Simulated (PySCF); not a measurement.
Simulated characterisation data

Level of theory: coordinates at the GFN2-xTB level, NMR shieldings at PBE0/pcSseg-1/GIAO, in PySCF (no relativistic terms, equivalent nuclei averaged, one computed conformer, gas phase).

References, each an isolated molecule treated in the same way: TMS for $^{1}$H (σ = 31.72 ppm) and $^{13}$C (σ = 186.93 ppm). Splittings of carbon signals by F and P are missing where no couplings were computed. Where no couplings were computed, multiplicities follow the n + 1 count of equivalent neighbours, and m marks all less simple cases (inequivalent or close neighbours, rings, F or P nearby). Acid and N–H amide carbonyl carbons lie up to 10 ppm further downfield in solution (hydrogen bonding). Shifts are as computed. Against solution values, carbons near 30 ppm lie about +3 ppm off and those near 130 ppm about +5 ppm (rms about the fit 2.1 ppm; single classes can miss by 10 ppm). Of 1328 compounds with measured shifts, 309 miss one by over three times the rms of a fit or turn the order of signals round; such compounds aren't used in these exercises. Signals without a measured value on file couldn't be tested in this way; 1H shifts scatter by 0.2 ppm about their fit, and single ones miss by 0.5 ppm. OH and NH positions are gas-phase values without hydrogen bonding to other molecules.

**1.** `Fc1n([SiH2]C)ccc1`, C5H8FNSi. $^{1}$H NMR (500 MHz, computed): δ 6.29 (m, 1H), 6.07 (m, 1H), 5.86 (m, 1H), 5.12 (q, 2H), 0.53 (t, 3H). $^{13}$C{$^{1}$H} NMR (computed): δ 160.5, 117.3, 114.1, 94.2, -2.6.

**2.** SMILES C=C(C#CC#N)NC(C)=O, C7H6N2O. $^{1}$H NMR (500 MHz, computed): δ 6.07 (br, 1H), 5.34 (m, 1H), 5.21 (m, 1H), 1.96 (s, 3H). $^{13}$C{$^{1}$H} NMR (computed): δ 166.9, 130.5, 113.9, 111.8, 83.3, 76.8, 24.2.

Timing: of two timed runs behind this (PBE0/pcSseg-1 NMR shielding; inputs of 16 atoms), the shorter took 25 s of wall time and the longer 33 s, on one thread of Arm Neoverse V1 or Intel Xeon Platinum 8488C. The hosts were shared with other jobs.
